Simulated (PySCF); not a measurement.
Molecule: `O=CNCC[Se]C`, C4H9NOSe.

Cartesian coordinates in Å; atom numbers follow the order of the lines, from 1:
```xyz
16

C     2.826   -0.483    1.150
Se    1.482    0.830    0.635
C     0.416   -0.388   -0.505
C    -0.763    0.327   -1.148
N    -1.676    0.859   -0.163
C    -2.864    0.284    0.100
O    -3.323   -0.665   -0.484
H     2.332   -1.329    1.621
H     3.498   -0.002    1.856
H     3.376   -0.800    0.268
H     1.088   -0.779   -1.271
H     0.071   -1.204    0.132
H    -0.406    1.141   -1.787
H    -1.332   -0.386   -1.751
H    -1.333    1.608    0.419
H    -3.399    0.802    0.917
```

Frames of a GFN2-xTB Langevin trajectory at 600 K; GIAO PBE0/pcSseg-1 shieldings in PySCF, gas phase, non-relativistic; equivalent atoms averaged within each frame.

Chemical shifts δ = σref − σ; ¹³C (σ = 186.93 ppm) and ¹H (σ = 31.72 ppm) against TMS; ⁷⁷Se (σ = 1758.31 ppm) vs Me2Se; NH3 for ¹⁵N (σ = 267.73 ppm); H2O for ¹⁷O (σ = 336.08 ppm), all at this level. The references are static minima.

Problem. How do the shifts (ppm) fluctuate along the trajectory?

Solution. 
```
         time (fs)     C6    C3    C4    C1  Se2     N5     O7    H16   H15  H13/H14
               250  163.2  44.9  43.2  10.3   79  123.5  479.1   8.84  5.21     3.64
               425  172.3  48.1  48.8  18.7  125  128.4  494.8  10.27  5.97     3.24
               625  158.4  54.1  43.3   8.5    6  140.9  430.1   8.86  5.29     4.25
               800  168.2  39.1  40.1  13.7  -22  164.9  433.7   8.55  6.35     4.51
              1000  156.8  49.8  58.8  21.3  254  136.6  402.5   8.51  4.03     5.15
    mean of frames  163.8  47.2  46.8  14.5   88  138.9  448.0   9.01  5.37     4.16
standard deviation    6.5   5.6   7.4   5.4  109   16.0   37.9   0.73  0.89     0.75
```

5 frames give an uncertainty of the mean of about the standard deviation over 2.2 at best, since frames this close in time may not be independent; classical motion lacks zero-point vibration, and the reference would need the same averaging.

Time and hardware: 5 timed runs behind this (PBE0/pcSseg-1 NMR shielding; inputs of 16 atoms) needed 18 to 20 s of wall time each (median 19 s), on one thread of Intel Xeon 6975P-C. The hosts were shared with other jobs.
